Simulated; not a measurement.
The gradient vanishes at this geometry of YH2 (point group D∞h).

```xyz
3

Y      0.0000     0.0000     0.0000
H      0.0000     0.0000     2.0455
H      0.0000     0.0000    -2.0455
```
Charge 0, spin multiplicity 2.

**Question.** Minimum or saddle, according to CCSD(T)/def2-TZVP with def2 ECPs, unrestricted, no frozen orbitals?

**Answer.** Saddle of order 2, 496i, 496i cm⁻¹. Modes (cm⁻¹): 496i, 496i, 1326, 1484. The lowest imaginary mode moves mainly H2, H3. Stepping along it and relaxing lowers the energy by 8.82 kcal/mol: the bonds are kept, in a shape that is bent, 119° (that point against this one: H–Y 1.98 against 2.05 Å; sorted bond angles differing by up to 61°), and the point group is then C2v (minimum). At the final point <S²> of the reference = 0.75. Frozen orbitals beyond the core potentials: 0. Spin–orbit coupling is left out, which matters for heavy atoms. The multiplicity was held at 2; other spin states were not compared, and one may lie lower.
